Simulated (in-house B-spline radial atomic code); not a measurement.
## Rf III (Rf2+): [Rn] (5f5/2)6 (5f7/2)7 7s2 (10p1/2)1 (an excited or competing configuration)

Computed with a B-spline radial code for spherical atoms: Dirac-Hartree-Fock, average of the jj configuration, Fermi nucleus of rms radius 5.95324 fm.

Effective charges: Z_r = [3n² - l(l+1)]/(2<r>) from the radius, Z_e = n√(-2ε) from the energy, and Slater's rules. Values are occupation-weighted means over j. An effective charge above Z reflects the relativistic contraction of the inner shells.

```tsv
shell	electrons	ε (eV)	<r> (bohr)	Z_r	Z_e	Slater
1s	2	-158110	0.01124	133.40	107.80	103.70
2s	2	-31263	0.04624	129.76	95.87	99.85
2p	6	-25472	0.04466	111.95	86.54	99.85
3s	2	-8315.4	0.1213	111.28	74.17	92.75
3p	6	-6706.9	0.1273	98.20	66.61	92.75
3d	10	-5237.8	0.1188	88.37	58.86	82.85
4s	2	-2344.2	0.2611	91.90	52.50	76.25
4p	6	-1806.4	0.2837	81.08	46.09	76.25
4d	10	-1257.5	0.2962	70.89	38.45	64.85
4f	14	-765.54	0.285	63.15	30.00	53.45
5s	2	-601.77	0.5294	70.83	33.25	46.35
5p	6	-422.78	0.5966	61.18	27.87	46.35
5d	10	-229.92	0.6914	49.90	20.55	32.85
6s	2	-124.4	1.137	47.50	18.14	15.20
6p	6	-75.206	1.392	38.08	14.11	15.20
5f	13	-62.06	0.9042	34.84	10.68	21.80
7s	2	-30.133	2.693	27.30	10.42	5.85
10p	1	-3.7516	16.13	9.24	5.25	3.00
```

The least bound orbital is 10p1/2 at -3.752 eV, and it is also the most diffuse (<r> = 16.13 bohr). The part-filled 5f shell lies below the filled 7s shell in orbital energy.

For the 1s electron the small component carries 17.1 % of the norm, the zero-frequency Breit interaction raises the level by 794 eV, self-energy by 590.1 eV, and vacuum polarisation lowers it by 179.7 eV.

Run time: the calculation behind this took 2.7 s of wall time on one thread (processor not recorded).
